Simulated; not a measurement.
Results of a calculation; reference values are marked as such.
Sc2+, 19 electrons, occupied as [Ne] 3s1 3p6 3d1 4f1 (not the ground configuration). Code: a radial shooting solver on a logarithmic mesh with Libxc functionals. Model: scalar-relativistic Kohn-Sham, SCAN, spin-polarised, spherical densities, finite nucleus; open shells are filled with parallel spins first; meta-GGA in the generalised Kohn-Sham scheme; Fermi nuclear charge, rms radius 3.5459 fm.

Normalised radial functions P(r) = r R(r), r in bohr:

```
   r/bohr * 3p up, o 3p down (the largest magnitude, 1.03, reaches the edge; | marks zero, & curves that meet)
  0.01144                             &
  0.01321                             &
  0.01514                             |&
  0.01748                             |&
  0.02019                             |&
  0.02331                             |&
  0.02671                             |o*
  0.03085                             | &
  0.03562                             | &
  0.04114                             |  &
  0.04751                             |   &
  0.05444                             |    &
  0.06287                             |     &
   0.0726                             |      &
  0.08385                             |       &
  0.09684                             |        o*
   0.1109                             |          &
   0.1281                             |           &
    0.148                             |            &
   0.1709                             |            o*
   0.1974                             |            o*
   0.2261                             |            &
   0.2611                             |          &
   0.3016                             |       &
   0.3483                             |   &
   0.4022                            &|
   0.4608                       &     |
   0.5322                 &           |
   0.6146           &                 |
   0.7098      *o                     |
   0.8198   &                         |
   0.9392  &                          |
    1.085   &                         |
    1.253      &                      |
    1.447         o*                  |
    1.671              &              |
    1.914                  &          |
    2.211                      &      |
    2.553                         &   |
    2.948                           & |
    3.378                            &|
    3.901                             &
    4.505                             &
    5.203                             &
    6.009                             &
    6.885                             &
    7.951                             &
    9.182                             &
     10.6                             &
    12.25                             &
    14.03                             &
     16.2                             &
    18.71                             &
```

3p up: eigenvalue -63.446 eV, 1 radial node at r = 0.392 bohr, <r> = 1.12 bohr, 90 % of the charge inside 1.70 bohr. 3p down: eigenvalue -59.992 eV, 1 radial node at r = 0.391 bohr, <r> = 1.13 bohr, 90 % of the charge inside 1.72 bohr.

The calculation behind this took 0.22 s of wall time on one thread (processor not recorded).
